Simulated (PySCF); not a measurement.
**Finite-field polarisability of Sr²⁺ (strontium, charge +2)**

[Kr], closed-shell 1S. Calculation: PySCF 2.14, in ANO-RCC-VTZP; the spin-free X2C one-electron Hamiltonian (Gaussian nucleus). Frozen: [Ar] 3d10. Energy changes in a uniform field (μhartree):

| axis | F (au) | HF | MP2 | CCSD | CCSD(T) |
| --- | --- | --- | --- | --- | --- |
| x | 0.0061 | -99.451 | -99.462 | -99.366 | -99.359 |
| x | 0.0122 | -397.853 | -397.899 | -397.514 | -397.487 |

Task: Derive α along x at CCSD(T) from the two fields.

Result: With ΔE = −αF²/2 − γF⁴/24, α = −(16 ΔE(F) − ΔE(2F))/(6F²) = 5.340 bohr³.

Task: And the mean polarisability at each level?

Result: HF 5.345, MP2 5.346, CCSD 5.341, CCSD(T) 5.340 bohr³.

The basis has no added diffuse functions, which lowers α.
